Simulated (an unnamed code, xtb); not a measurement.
**H4InSi2: which of two structures lies lower**

Structure X: a doublet given by its coordinates. Structure Y: `[SiH3][SiH][In]`, a doublet. Both are isolated molecules in the gas phase, relaxed with BLYP-D3(BJ)/def2-SVP.

X (Å):

```xyz
7

In   -1.2985   -1.9795   -2.4446
Si   -1.2078    1.1439   -1.4081
Si   -0.7048   -0.5660    0.0966
H    -2.5479    0.6674   -1.9903
H    -0.2951    0.7975   -2.5953
H     0.7054   -0.5364    0.6295
H    -1.6567   -0.6752    1.2607
```

Close contacts (Å): In1–Si3 2.97, Si2–Si3 2.33, Si2–H4 1.54, Si2–H5 1.54, Si3–H6 1.51, Si3–H7 1.51.

Y (Å):

```xyz
7

In   -0.3880   -3.4153    0.4152
Si   -1.0659    0.5002   -1.7623
Si   -1.2299   -0.7886    0.2181
H    -2.2207    1.4561   -1.9183
H     0.2009    1.3153   -1.8265
H    -1.0747   -0.4099   -2.9622
H    -1.0485    0.2264    1.3384
```

**Question.** Which of the two would you expect CCSD(T)/def2-SVP electronic energies to favour?

**Answer.** Structure Y; the calculation gives E(Y) − E(X) = −0.340 eV.

How the difference moves with the method:

```json
{"level": "BLYP-D3(BJ)/def2-SVP", "geometry": "BLYP-D3(BJ)/def2-SVP", "E(Y) − E(X) (eV)": "−0.103", "departure from the last row (eV)": "+0.237", "job, with rough time for the two": "optimisation, 1.8 min"}
{"level": "HF/def2-SVP", "geometry": "BLYP-D3(BJ)/def2-SVP", "E(Y) − E(X) (eV)": "−0.653", "departure from the last row (eV)": "−0.313", "job, with rough time for the two": "part of the CCSD(T) run"}
{"level": "MP2/def2-SVP", "geometry": "BLYP-D3(BJ)/def2-SVP", "E(Y) − E(X) (eV)": "−0.383", "departure from the last row (eV)": "−0.042", "job, with rough time for the two": "part of the CCSD(T) run"}
{"level": "CCSD(T)/def2-SVP", "geometry": "BLYP-D3(BJ)/def2-SVP", "E(Y) − E(X) (eV)": "−0.340", "departure from the last row (eV)": "", "job, with rough time for the two": "single point, 19 s"}
```

The levels shown agree on the order. The largest departure from CCSD(T)/def2-SVP is that of HF/def2-SVP, 0.313 eV. Levels run at GFN2-xTB geometries aren't shown.

With harmonic frequencies from BLYP-D3(BJ)/def2-SVP (ideal gas, rigid rotor, one conformer each, 298.15 K, 1 atm): on the last row, ΔE + ΔZPE = −0.305 eV. A mode under 50 cm⁻¹ makes harmonic enthalpies and free energies unreliable, so none is given.

Open shells are spin-unrestricted, with notable spin contamination under HF/def2-SVP, MP2/def2-SVP, CCSD(T)/def2-SVP. The correlated steps freeze 14 core orbitals; the filled d shell of In is correlated, in a basis made for valence electrons. Atoms past krypton carry core potentials in the def2 sets and no spin–orbit term is included. Run with the unnamed code; the last row on 1 thread of AMD EPYC 9R45 96-Core Processor (Zen 5) on a shared host.

Cost: 14 timed runs behind this (inputs of 7 atoms), on one thread of AMD EPYC 9R45 (Zen 5). The machines were shared, so the times are rough. The unnamed code was a development build.
